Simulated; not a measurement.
Reactions of CH5FOSSi, SMILES `OC(F)([SiH3])S`.

Computed with an electronic-structure code on PBE0-D4/def2-TZVP structures; ΔE is electronic, products minus reactants. CCSD(T)/CBS adds triple-zeta CCSD(T) − MP2 to the extrapolated MP2 energy (def2 sets, frozen cores). This one scheme is used for every species. Each species was taken in one conformer, which may not be the lowest.

(1) Order these by ΔE at CCSD(T)/CBS, lowest first. (An estimate is asked.)
A. `OC(F)([SiH3])S` + H₂ → `FC([SiH3])S` + H₂O
B. `OC(F)([SiH3])S` + `[SiH3]Cl` → `OC(F)(S)[SiH2]Cl` + SiH₄
C. `OC(F)([SiH3])S` → `O[SiH](F)CS`
D. `OC(F)([SiH3])S` → `CO[SiH](F)S`

Largest T1 diagnostic: 0.013, for `OC(F)([SiH3])S`.

Results:

(1) D (-416.8 kJ/mol), C (-401.8 kJ/mol), A (-75.7 kJ/mol), B (+3.9 kJ/mol).

Wall-clock times of runs on species here: PBE0-D4/def2-TZVP relaxation (9 runs), 0.15 s to 1.7 min each. They ran on 2 to 4 threads of various Arm Neoverse and Intel Xeon processors (where recorded). Some shared hosts; development build.
